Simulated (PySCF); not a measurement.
Vibration and rotation of FrCl

RHF-CCSD(T) constants of FrCl, ¹Σ⁺ (singlet), closed shell (Fr cc-pVTZ-X2C, Cl cc-pVTZ-DK; spin-free X2C with a Gaussian nucleus (PySCF 2.14); masses 223.0197 and 34.9689 u):

```
ωe              : 201.3 cm⁻¹
ωexe            : 0.677 cm⁻¹
Be              : 0.062433 cm⁻¹
αe              : 0.000283 cm⁻¹
D (centrifugal) : 2.4e-08 cm⁻¹
De to Fr + Cl   : 4.11 eV
```

(1) Give the vibrational terms G(v) and spacings up to v = 6.

(2) How well does the Morse estimate ωe²/(4ωexe) reproduce De, and what is D0?

Correlated steps freeze 39 core orbitals. These are scalar-relativistic numbers at best; spin–orbit coupling would shift them, the dissociation energy most. Where the molecule has an RHF reference, its open-shell atoms are computed with UHF.

Results:

(1) G(v) = ωe(v+½) − ωexe(v+½)².

| v | G(v) (cm⁻¹) | G(v) − G(v−1) | Bv (cm⁻¹) |
| --- | --- | --- | --- |
| 0 | 100.5 |  | 0.06229 |
| 1 | 300.4 | 199.9 | 0.06201 |
| 2 | 499.0 | 198.6 | 0.06173 |
| 3 | 696.3 | 197.2 | 0.06144 |
| 4 | 892.1 | 195.9 | 0.06116 |
| 5 | 1086.7 | 194.5 | 0.06088 |
| 6 | 1279.8 | 193.2 | 0.06059 |

(2) It gives 1.86 eV, 45 % of the computed De. D0 = De − G(0) = 4.11 − 0.01 = 4.10 eV.
